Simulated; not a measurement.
Values are calculated unless marked as measured or tabulated.
U V, configuration [Xe] 4f14 5d10 5f2 6p6 6d2 (not the ground configuration).

Code: a radial shooting solver on a logarithmic mesh with Libxc functionals. Model: Dirac Kohn-Sham, PBE, spin-unpolarised, spherical densities, finite nucleus; open shells are shared between the two j in proportion to 2j + 1; Fermi nuclear charge, rms radius 5.8571 fm.

Energy parts (eV):
part                       energy
total                  -763509.39
kinetic                 933536.22
electron-nucleus      -1964861.07
Hartree                 280786.50
exchange-correlation    -12971.04

Orbitals (lengths in bohr, moments of r in powers of bohr):
[
 {"orbital": "1s1/2", "occ.": "2", "eigenvalue (eV)": "-115693.6", "<r^4>": "1.964e-07", "<r>": "0.01366", "<1/r>": "122.4", "small-component weight": "1.27e-01"},
 {"orbital": "2s1/2", "occ.": "2", "eigenvalue (eV)": "-21647.68", "<r^4>": "0.00002664", "<r>": "0.05655", "<1/r>": "30.96", "small-component weight": "3.00e-02"},
 {"orbital": "2p1/2", "occ.": "2", "eigenvalue (eV)": "-20898.54", "<r^4>": "0.00001520", "<r>": "0.04577", "<1/r>": "30.95", "small-component weight": "3.02e-02"},
 {"orbital": "2p3/2", "occ.": "4", "eigenvalue (eV)": "-17071.83", "<r^4>": "0.00002871", "<r>": "0.05599", "<1/r>": "22.79", "small-component weight": "2.55e-02"},
 {"orbital": "3s1/2", "occ.": "2", "eigenvalue (eV)": "-5500.304", "<r^4>": "0.0009472", "<r>": "0.1472", "<1/r>": "11.27", "small-component weight": "1.03e-02"},
 {"orbital": "3p1/2", "occ.": "2", "eigenvalue (eV)": "-5154.547", "<r^4>": "0.0008020", "<r>": "0.1382", "<1/r>": "11.19", "small-component weight": "1.03e-02"},
 {"orbital": "3p3/2", "occ.": "4", "eigenvalue (eV)": "-4272.924", "<r^4>": "0.001275", "<r>": "0.1566", "<1/r>": "9.030", "small-component weight": "8.89e-03"},
 {"orbital": "3d3/2", "occ.": "4", "eigenvalue (eV)": "-3716.859", "<r^4>": "0.0008071", "<r>": "0.1351", "<1/r>": "8.934", "small-component weight": "8.79e-03"},
 {"orbital": "3d5/2", "occ.": "6", "eigenvalue (eV)": "-3537.923", "<r^4>": "0.0009216", "<r>": "0.1405", "<1/r>": "8.498", "small-component weight": "8.44e-03"},
 {"orbital": "4s1/2", "occ.": "2", "eigenvalue (eV)": "-1436.688", "<r^4>": "0.01924", "<r>": "0.3201", "<1/r>": "4.831", "small-component weight": "3.73e-03"},
 {"orbital": "4p1/2", "occ.": "2", "eigenvalue (eV)": "-1279.906", "<r^4>": "0.01956", "<r>": "0.3183", "<1/r>": "4.724", "small-component weight": "3.64e-03"},
 {"orbital": "4p3/2", "occ.": "4", "eigenvalue (eV)": "-1050.042", "<r^4>": "0.02982", "<r>": "0.3548", "<1/r>": "3.983", "small-component weight": "3.11e-03"},
 {"orbital": "4d3/2", "occ.": "4", "eigenvalue (eV)": "-798.0690", "<r^4>": "0.03134", "<r>": "0.3516", "<1/r>": "3.803", "small-component weight": "2.90e-03"},
 {"orbital": "4d5/2", "occ.": "6", "eigenvalue (eV)": "-755.7696", "<r^4>": "0.03522", "<r>": "0.3625", "<1/r>": "3.650", "small-component weight": "2.77e-03"},
 {"orbital": "4f5/2", "occ.": "6", "eigenvalue (eV)": "-424.7558", "<r^4>": "0.03768", "<r>": "0.3519", "<1/r>": "3.383", "small-component weight": "2.43e-03"},
 {"orbital": "4f7/2", "occ.": "8", "eigenvalue (eV)": "-413.7345", "<r^4>": "0.03988", "<r>": "0.3574", "<1/r>": "3.326", "small-component weight": "2.38e-03"},
 {"orbital": "5s1/2", "occ.": "2", "eigenvalue (eV)": "-355.3789", "<r^4>": "0.3472", "<r>": "0.6674", "<1/r>": "2.144", "small-component weight": "1.20e-03"},
 {"orbital": "5p1/2", "occ.": "2", "eigenvalue (eV)": "-294.3234", "<r^4>": "0.4160", "<r>": "0.6938", "<1/r>": "2.034", "small-component weight": "1.11e-03"},
 {"orbital": "5p3/2", "occ.": "4", "eigenvalue (eV)": "-239.7710", "<r^4>": "0.6349", "<r>": "0.7715", "<1/r>": "1.762", "small-component weight": "9.30e-04"},
 {"orbital": "5d3/2", "occ.": "4", "eigenvalue (eV)": "-149.5767", "<r^4>": "1.057", "<r>": "0.8608", "<1/r>": "1.546", "small-component weight": "7.43e-04"},
 {"orbital": "5d5/2", "occ.": "6", "eigenvalue (eV)": "-141.3730", "<r^4>": "1.195", "<r>": "0.8876", "<1/r>": "1.490", "small-component weight": "7.05e-04"},
 {"orbital": "6s1/2", "occ.": "0", "eigenvalue (eV)": "-89.4640", "<r^4>": "7.133", "<r>": "1.424", "<1/r>": "0.9392", "small-component weight": "3.19e-04"},
 {"orbital": "6p1/2", "occ.": "2", "eigenvalue (eV)": "-70.5990", "<r^4>": "10.47", "<r>": "1.559", "<1/r>": "0.8488", "small-component weight": "2.67e-04"},
 {"orbital": "6p3/2", "occ.": "4", "eigenvalue (eV)": "-60.0451", "<r^4>": "16.15", "<r>": "1.741", "<1/r>": "0.7444", "small-component weight": "2.17e-04"},
 {"orbital": "5f5/2", "occ.": "0.857143", "eigenvalue (eV)": "-46.5723", "<r^4>": "6.198", "<r>": "1.259", "<1/r>": "1.033", "small-component weight": "3.62e-04"},
 {"orbital": "5f7/2", "occ.": "1.14286", "eigenvalue (eV)": "-45.5053", "<r^4>": "6.646", "<r>": "1.281", "<1/r>": "1.014", "small-component weight": "3.51e-04"},
 {"orbital": "6d3/2", "occ.": "0.8", "eigenvalue (eV)": "-36.3701", "<r^4>": "43.82", "<r>": "2.207", "<1/r>": "0.5792", "small-component weight": "1.37e-04"},
 {"orbital": "6d5/2", "occ.": "1.2", "eigenvalue (eV)": "-35.1822", "<r^4>": "48.98", "<r>": "2.271", "<1/r>": "0.5615", "small-component weight": "1.30e-04"},
 {"orbital": "7p1/2", "occ.": "0", "eigenvalue (eV)": "-26.5694", "<r^4>": "202.5", "<r>": "3.315", "<1/r>": "0.3894", "small-component weight": "7.23e-05"},
 {"orbital": "7p3/2", "occ.": "0", "eigenvalue (eV)": "-24.0690", "<r^4>": "283.9", "<r>": "3.616", "<1/r>": "0.3539", "small-component weight": "6.24e-05"},
 {"orbital": "7d3/2", "occ.": "0", "eigenvalue (eV)": "-16.7923", "<r^4>": "725.9", "<r>": "4.550", "<1/r>": "0.2848", "small-component weight": "4.46e-05"},
 {"orbital": "6f5/2", "occ.": "0", "eigenvalue (eV)": "-16.6812", "<r^4>": "390.8", "<r>": "3.820", "<1/r>": "0.3351", "small-component weight": "5.45e-05"},
 {"orbital": "6f7/2", "occ.": "0", "eigenvalue (eV)": "-16.5558", "<r^4>": "404.4", "<r>": "3.855", "<1/r>": "0.3325", "small-component weight": "5.40e-05"}
]

The highest occupied level is 6d5/2 at -35.182 eV. The configuration is held as typed, so some empty levels lie below it. The density falls to 0.001 e/bohr^3 at r = 3.78 bohr.

Time and hardware: the calculation behind this took 0.25 s on one thread (processor not recorded).
